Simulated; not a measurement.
Question: These are the eigenvalues of the occupied orbitals of an atom or ion with whole-number occupations (hartree). Method: scalar-relativistic Kohn-Sham, BLYP, spin-polarised, spherical densities, finite nucleus; Fermi nuclear charge, rms radius of each element as measured or else 0.836 A^(1/3) + 0.57 fm; computed with a radial shooting solver on a logarithmic mesh with Libxc functionals.

| orbital | eigenvalue |
|---|---|
| 1s up | -5146.995 |
| 1s down | -5146.387 |
| 2s up | -1208.842 |
| 2s down | -1208.398 |
| 2p up | -1038.252 |
| 2p down | -1037.641 |
| 3s up | -484.4319 |
| 3s down | -482.5530 |
| 3p up | -435.5355 |

Which element is it, and in what charge state? The configuration may be excited. Open shells, if any, are filled with parallel spins first.

Answer: Z = 97, berkelium, charge +82: Bk82+ in [Ne] 3s2 3p3. The list shows which subshells hold electrons but not how many an open one holds; the 1s level, -5147 hartree, gives Z - s = 101.5 by -(Z - s)^2/2, which with screening and relativity narrows Z to a few neighbours, and the depths of the outer levels then fix element, charge and occupations together.

Cost: the run behind this took 0.11 s on one thread (processor not recorded).
